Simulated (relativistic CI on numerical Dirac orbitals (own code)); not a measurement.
**Electric-dipole transitions in Es²⁷⁺**

These numbers are calculated, not measured: Dirac-Coulomb-Breit CI, KLI orbitals optimised for each configuration, QED by a radiative potential, unscaled Slater integrals (own radial code, finite nucleus).

CI space (outside the closed core [Kr] 4d10 4f14): 5s²5p⁶5d⁴, 5s²5p⁶5d³5f, 5s²5p⁵5d⁵, 5s²5p⁶5d³6s, 5s²5p⁶5d³5g, 5s5p⁶5d⁵, 5s²5p⁶5d³6p, 5s²5p⁶5d²5f6s, 5s5p⁶5d⁴5f, 5s²5p⁶5d²6s6p, 5s²5p⁶5d³6d, 5s²5p⁶5d²6s², 5s²5p⁶5d5f6s², 5s²5p⁶5d5g6s², 5s²5p⁶5d6s²6p, 5p⁶5d⁶, 5p⁵5d⁷. Double excitations out of closed p, d and f shells are left out; levels of such configurations are missing from the list, as are those of other unlisted configurations, and high levels can miss mixing partners.

| λ vac (Å) | Lower | Upper | A (s⁻¹) | gf | Branching (%) |
| --- | --- | --- | --- | --- | --- |
| 65.440 | 5s²5p⁶5d⁴ ³P0 [1] | 5s²5p⁶5d³5f ³D°1 [164] | 4.07e+12 | 7.83e+00 | 99.2 |
| 71.159 | 5s²5p⁶5d⁴ ⁵D1 [2] | 5s²5p⁵5d⁵ ¹D°2 [160] | 1.84e+11 | 6.98e-01 | 44.4 |
| 71.620 | 5s²5p⁶5d⁴ ⁵D1 [2] | 5s²5p⁵5d⁵ ¹D°2 [155] | 9.41e+10 | 3.62e-01 | 37.3 |
| 72.040 | 5s²5p⁶5d⁴ ⁵D1 [2] | 5s²5p⁶5d³5f ⁵G°2 [149] | 8.55e+10 | 3.33e-01 | 29.8 |
| 72.495 | 5s²5p⁶5d⁴ ³F4 [3] | 5s²5p⁶5d³5f ³D°3 [165] | 2.29e+11 | 1.26e+00 | 46.3 |
| 72.816 | 5s²5p⁶5d⁴ ³F4 [3] | 5s²5p⁶5d³5f ³F°3 [159] | 8.06e+10 | 4.48e-01 | 31.2 |
| 72.839 | 5s²5p⁶5d⁴ ⁵D2 [4] | 5s²5p⁵5d⁵ ¹D°2 [160] | 1.11e+11 | 4.40e-01 | 26.7 |
| 73.076 | 5s²5p⁶5d⁴ ³F3 [5] | 5s²5p⁶5d³5f ³D°3 [165] | 1.41e+11 | 7.89e-01 | 28.5 |
| 73.349 | 5s²5p⁶5d⁴ ³F4 [3] | 5s²5p⁵5d⁵ ³D°3 [151] | 1.78e+11 | 1.01e+00 | 55.4 |
| 73.943 | 5s²5p⁶5d⁴ ³F3 [5] | 5s²5p⁵5d⁵ ³D°3 [151] | 7.91e+10 | 4.54e-01 | 24.6 |
| 76.237 | 5s²5p⁶5d⁴ ³H4 [8] | 5s²5p⁵5d⁵ ³G°5 [199] | 9.46e+10 | 9.07e-01 | 25.1 |
| 77.036 | 5s²5p⁶5d⁴ ³H5 [10] | 5s²5p⁵5d⁵ ³G°5 [199] | 1.33e+11 | 1.30e+00 | 35.2 |
| 77.537 | 5s²5p⁶5d⁴ ¹I6 [12] | 5s²5p⁵5d⁵ ³G°5 [199] | 1.23e+11 | 1.22e+00 | 32.7 |
| 77.834 | 5s²5p⁶5d⁴ ³H5 [10] | 5s²5p⁵5d⁵ ³H°6 [190] | 5.80e+10 | 6.85e-01 | 54.6 |
| 78.187 | 5s²5p⁶5d⁴ ⁵D1 [2] | 5s²5p⁶5d³5f ³P°2 [91] | 1.31e+11 | 6.00e-01 | 52.0 |
| 78.374 | 5s²5p⁶5d⁴ ¹I6 [12] | 5s²5p⁶5d³5f ³H°5 [189] | 1.65e+11 | 1.68e+00 | 74.7 |
| 78.829 | 5s²5p⁶5d⁴ ¹I6 [12] | 5s²5p⁶5d³5f ³K°7 [185] | 1.44e+11 | 2.02e+00 | 99.9 |
| 79.126 | 5s²5p⁶5d⁴ ³H4 [8] | 5s²5p⁶5d³5f ⁵G°5 [167] | 5.55e+10 | 5.73e-01 | 24.5 |
| 79.203 | 5s²5p⁶5d⁴ ⁵D2 [4] | 5s²5p⁶5d³5f ³F°3 [100] | 6.29e+10 | 4.14e-01 | 52.0 |
| 79.274 | 5s²5p⁶5d⁴ ³H5 [10] | 5s²5p⁶5d³5f ⁵G°4 [172] | 8.65e+10 | 7.33e-01 | 44.5 |
| 79.423 | 5s²5p⁶5d⁴ ⁵D2 [7] | 5s²5p⁶5d³5f ⁵S°2 [158] | 8.95e+10 | 4.23e-01 | 45.0 |
| 79.894 | 5s²5p⁶5d⁴ ³F3 [5] | 5s²5p⁶5d³5f ⁵H°4 [99] | 6.01e+10 | 5.18e-01 | 67.5 |
| 80.015 | 5s²5p⁶5d⁴ ³F3 [13] | 5s²5p⁶5d³5f ³H°4 [175] | 6.82e+10 | 5.89e-01 | 30.7 |
| 80.221 | 5s²5p⁶5d⁴ ⁵D2 [4] | 5s²5p⁶5d³5f ³P°2 [91] | 8.31e+10 | 4.01e-01 | 33.0 |
| 80.274 | 5s²5p⁶5d⁴ ³F4 [3] | 5s²5p⁶5d³5f ⁵I°5 [88] | 7.54e+10 | 8.01e-01 | 92.0 |
| 80.319 | 5s²5p⁶5d⁴ ¹I6 [12] | 5s²5p⁶5d³5f ³I°6 [168] | 9.13e+10 | 1.15e+00 | 74.1 |
| 80.527 | 5s²5p⁶5d⁴ ¹I6 [12] | 5s²5p⁶5d³5f ⁵G°5 [167] | 1.55e+11 | 1.65e+00 | 68.2 |
| 81.729 | 5s²5p⁶5d⁴ ³F4 [3] | 5s²5p⁶5d³5f ⁵H°3 [80] | 5.06e+10 | 3.54e-01 | 47.7 |
| 81.843 | 5s²5p⁶5d⁴ ¹I6 [12] | 5s²5p⁶5d³5f ³I°5 [152] | 1.12e+11 | 1.24e+00 | 65.4 |
| 82.579 | 5s²5p⁶5d⁴ ⁵D2 [7] | 5s²5p⁵5d⁵ ⁵P°1 [128] | 1.99e+11 | 6.10e-01 | 73.2 |
| 82.674 | 5s²5p⁶5d⁴ ³F3 [5] | 5s²5p⁵5d⁵ ³F°2 [79] | 1.57e+11 | 8.04e-01 | 84.5 |
| 82.869 | 5s²5p⁶5d⁴ ⁵D2 [4] | 5s²5p⁵5d⁵ ⁵P°1 [75] | 1.81e+11 | 5.59e-01 | 72.4 |
| 82.915 | 5s²5p⁶5d⁴ ³F4 [3] | 5s²5p⁵5d⁵ ³F°3 [73] | 7.67e+10 | 5.53e-01 | 83.6 |
| 82.916 | 5s²5p⁶5d⁴ ³H5 [10] | 5s²5p⁵5d⁵ ¹G°4 [138] | 9.21e+10 | 8.54e-01 | 75.7 |
| 83.216 | 5s²5p⁶5d⁴ ³F4 [3] | 5s²5p⁶5d³5f ⁵I°4 [72] | 1.22e+11 | 1.14e+00 | 88.2 |
| 83.350 | 5s²5p⁶5d⁴ ³F4 [3] | 5s²5p⁵5d⁵ ³F°3 [71] | 1.28e+11 | 9.34e-01 | 88.2 |
| 83.668 | 5s²5p⁶5d⁴ ⁵D2 [4] | 5s²5p⁵5d⁵ ³D°2 [70] | 6.54e+10 | 3.43e-01 | 58.6 |
| 83.856 | 5s²5p⁶5d⁴ ³H4 [8] | 5s²5p⁶5d³5f ³G°3 [122] | 6.30e+10 | 4.65e-01 | 61.5 |
| 84.071 | 5s²5p⁶5d⁴ ⁵D1 [2] | 5s²5p⁵5d⁵ ⁵F°1 [62] | 1.35e+11 | 4.28e-01 | 81.0 |
| 85.086 | 5s²5p⁶5d⁴ ³P0 [1] | 5s²5p⁵5d⁵ ³D°1 [38] | 1.56e+11 | 5.07e-01 | 97.1 |
| 85.930 | 5s²5p⁶5d⁴ ³F3 [5] | 5s²5p⁵5d⁵ ³G°3 [63] | 6.73e+10 | 5.21e-01 | 62.4 |
| 86.352 | 5s²5p⁶5d⁴ ³F4 [3] | 5s²5p⁶5d³5f ³H°4 [61] | 3.95e+10 | 3.98e-01 | 92.0 |
| 86.653 | 5s²5p⁶5d⁴ ⁵D2 [4] | 5s²5p⁵5d⁵ ⁵F°3 [59] | 4.67e+10 | 3.68e-01 | 67.4 |
| 87.027 | 5s²5p⁶5d⁴ ¹I6 [12] | 5s²5p⁵5d⁵ ³H°6 [112] | 4.57e+10 | 6.74e-01 | 97.1 |
| 89.332 | 5s²5p⁶5d⁴ ³F4 [3] | 5s²5p⁵5d⁵ ³G°5 [50] | 2.50e+10 | 3.29e-01 | 84.6 |

Terms are leading LS components. Brackets give the number of a level in order of energy, since labels repeat. The list gives strong lines, with weight on those to low levels, without lines whose two gauges differ by over a factor of 2.5, among the lowest 200 of 2221 levels, so that lines to higher ones, which can be the strongest, are missing. Levels whose partners in the same complex of configurations lie outside the list can be far off, and so can their lines. Rates are taken at the computed energies, electric ones in the length gauge.

At this charge energies of transitions that change n are usually good to better than 1 %, and those within a shell (Δn = 0) to a few per cent. Terms inside the open d or f shell come out 10 to 20 % too wide with unscaled integrals.

LS names give the leading component of a level, which can be under half, so a name can repeat, a term be missing and a line seem to break the LS rules.

The calculation behind this took 2.2 s on one thread of Intel Xeon 6975P-C (Granite Rapids). The host was shared with other jobs, which can slow a run.
